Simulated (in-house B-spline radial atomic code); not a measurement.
Bh IV (Bh3+): [Rn] 5f14 (6d5/2)3 (8p3/2)1 (an excited or competing configuration)

Computed with a B-spline radial code for spherical atoms: Dirac-Hartree-Fock, average of the jj configuration, Fermi nucleus of rms radius 5.97332 fm.

Effective charges: Z_r = [3n² - l(l+1)]/(2<r>) from the radius, Z_e = n√(-2ε) from the energy, and Slater's rules. Values are occupation-weighted means over j. An effective charge above Z reflects the relativistic contraction of the inner shells.

```csv
shell,electrons,ε (eV),<r> (bohr),Z_r,Z_e,Slater
1s,2,-170280,0.0107,140.23,111.87,106.70
2s,2,-34092,0.04393,136.58,100.11,102.85
2p,6,-27463,0.04292,116.50,89.86,102.85
3s,2,-9139.4,0.1157,116.73,77.75,95.75
3p,6,-7308.9,0.1223,102.21,69.53,95.75
3d,10,-5680.4,0.1147,91.55,61.30,85.85
4s,2,-2616.4,0.2486,96.52,55.47,79.25
4p,6,-2005.6,0.2716,84.68,48.56,79.25
4d,10,-1399.9,0.2841,73.92,40.57,67.85
4f,14,-876.17,0.2719,66.20,32.10,56.45
5s,2,-690.02,0.5008,74.89,35.61,49.35
5p,6,-485.46,0.5661,64.48,29.87,49.35
5d,10,-270.92,0.6531,52.82,22.31,35.85
6s,2,-149.88,1.063,50.78,19.91,17.35
6p,6,-93.299,1.293,40.98,15.71,17.35
5f,14,-85.213,0.8244,38.21,12.51,24.45
6d,3,-41.756,1.858,27.45,10.51,6.30
8p,1,-13.048,6.164,15.41,7.83,4.00
```

The least bound orbital is 8p3/2 at -13.05 eV, and it is also the most diffuse (<r> = 6.164 bohr).

For the 1s electron the small component carries 18.3 % of the norm, the zero-frequency Breit interaction raises the level by 883.1 eV, self-energy by 672.7 eV, and vacuum polarisation lowers it by 215.9 eV.

Cost: the run behind this took 1.7 s on one thread (processor not recorded).
